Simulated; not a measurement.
## MP2, SCS-MP2 and SOS-MP2 from spin components

System: C₃H₅O (SMILES [CH2-]C(C)=O), charge -1, singlet, at a GFN2-xTB geometry (a gas-phase anion, which may not be bound at this level). Level: MP2/STO-3G. Sums are taken with unrounded values, so a last digit can differ.

Here is a job for the program.
Input:
```yaml
crystal:
  periodic: [false, false, false]
  atoms:
    - {symbol: O, position_ang: [-0.67653394, 0.12080852, 1.21849510]}
    - {symbol: C, position_ang: [-0.06126888, 0.12894007, 0.10847307]}
    - {symbol: C, position_ang: [0.32612189, 1.21183915, -0.61146032]}
    - {symbol: C, position_ang: [0.29018244, -1.25671085, -0.49963221]}
    - {symbol: H, position_ang: [0.90307626, -1.82217287, 0.20553908]}
    - {symbol: H, position_ang: [0.12514782, 2.21732524, -0.26908379]}
    - {symbol: H, position_ang: [0.85011731, 1.12295012, -1.55489426]}
    - {symbol: H, position_ang: [0.83013761, -1.16372880, -1.44247163]}
    - {symbol: H, position_ang: [-0.62642017, -1.82525203, -0.67133345]}
basis:
  gaussian:
    orbitals: STO-3G
total_charge: -1
magnetization: {spin_polarized: false}
correlation: {method: mp2}
```

It gave an SCF energy of -188.730018 Eh, a same-spin correlation energy of -0.034332 Eh and an opposite-spin one of -0.170698 Eh.

### Question
Work out the MP2, SCS-MP2 (6/5 and 1/3) and SOS-MP2 (1.3 and 0) correlation and total energies.

### Answer
MP2: -0.170698 + (-0.034332) = -0.205029 Eh, total -188.935048 Eh, as the program printed. SCS-MP2: 1.2 × (-0.170698) + (-0.034332)/3 = -0.216281 Eh, total -188.946299 Eh. SOS-MP2: 1.3 × (-0.170698) = -0.221907 Eh, total -188.951925 Eh. Opposite spins carry 83 % of the MP2 correlation; same-spin pairs are already kept apart by exchange.
